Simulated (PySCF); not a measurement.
Compound: C2H10BN.
Geometry (PBE0-D3(BJ)/def2-SVP, Å), atoms numbered from 1 in this order:
```
atom  x, y, z in Å
B1     0.008    1.327   -0.700
N2     0.039   -0.003    0.242
C3     1.225   -0.827   -0.015
C4    -1.202   -0.778    0.134
H5     1.057    1.919   -0.472
H6    -0.070    0.913   -1.853
H7    -0.982    1.960   -0.350
H8     0.104    0.356    1.196
H9     2.122   -0.211    0.124
H10    1.194   -1.159   -1.061
H11    1.257   -1.703    0.652
H12   -1.187   -1.655    0.801
H13   -2.050   -0.128    0.381
H14   -1.313   -1.108   -0.907
```

Computed at PBE0/pcSseg-1 (PySCF, non-relativistic), with Q(11B) = 0.04059 b, Q(14N) = 0.02044 b: B1, 11B (I = 3/2): χzz = 2.297 MHz, η = 0.013; N2, 14N (I = 1): χzz = -2.832 MHz, η = 0.208.

(1) Where would the pure quadrupole (NQR) lines of 11B at B1 fall for the rigid, isolated species?

(2) Find the zero-field quadrupole resonance frequencies of 14N at N2.

## Answers

(1) From ν = (|χ|/2)√(1 + η²/3): ν = 1.149 MHz (four-coordinate boron).

(2) From ν± = (3/4)|χ|(1 ± η/3) and ν0 = |χ|η/2: ν+ 2.272 MHz, ν− 1.977 MHz, ν0 0.295 MHz (nitrogen bonded to B, 2 C and H).

In a crystal, neighbours and librations shift these lines. With a basis this small, the couplings can be 20 % off.

Time and hardware: the PBE0/pcSseg-1 NMR shielding run behind this (14 atoms in its input) took 5.5 s on one thread (processor not recorded).
